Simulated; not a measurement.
The numbers below are computed, except where a source is named.
Species: the krypton ion Kr3+. Configuration: [Ar] 3d10 4s2 4p3. Level of theory: scalar-relativistic Kohn-Sham, PBEsol, spin-polarised, spherical densities, finite nucleus; open shells are filled with parallel spins first; Fermi nuclear charge, rms radius 4.1884 fm (a radial shooting solver on a logarithmic mesh with Libxc functionals).

Radial electron density D(r) = 4 pi r^2 rho(r):

| r (bohr) | D(r) (e/bohr) | spin D(r) |
|---|---|---|
| 0.001585 | 1.131 | -0.0000350 |
| 0.002064 | 1.818 | -0.0000552 |
| 0.002688 | 2.892 | -0.0000850 |
| 0.0035 | 4.540 | -0.000126 |
| 0.004557 | 7.003 | -0.000173 |
| 0.005934 | 10.56 | -0.000205 |
| 0.007665 | 15.27 | -0.000157 |
| 0.009981 | 21.53 | 0.000153 |
| 0.013 | 28.88 | 0.00117 |
| 0.01692 | 36.37 | 0.00389 |
| 0.02204 | 42.31 | 0.0104 |
| 0.02846 | 44.76 | 0.0237 |
| 0.03706 | 43.01 | 0.0500 |
| 0.04826 | 38.80 | 0.0941 |
| 0.06284 | 36.99 | 0.153 |
| 0.08183 | 41.73 | 0.204 |
| 0.1066 | 50.40 | 0.199 |
| 0.1376 | 53.26 | 0.109 |
| 0.1792 | 44.49 | -0.00737 |
| 0.2334 | 32.38 | 0.0393 |
| 0.3039 | 30.75 | 0.320 |
| 0.3957 | 36.48 | 0.508 |
| 0.5152 | 33.96 | 0.249 |
| 0.6656 | 21.57 | -0.0231 |
| 0.8667 | 10.10 | 0.510 |
| 1.128 | 5.726 | 1.73 |
| 1.469 | 4.395 | 2.35 |
| 1.913 | 2.537 | 1.65 |
| 2.491 | 0.8171 | 0.599 |
| 3.218 | 0.1391 | 0.112 |
| 4.191 | 0.009719 | 0.00853 |
| 5.457 | 0.0002273 | 0.000212 |

D(r) has 3 maxima, at r = 0.0292, 0.130, 0.432 bohr, and minima at 0.0604, 0.274 bohr, inside which lie 2.07, 11.03 electrons.

Time and hardware: the calculation behind this took 0.21 s of wall time on one thread of Arm Neoverse N1. The host was shared with other jobs, which can slow a run.
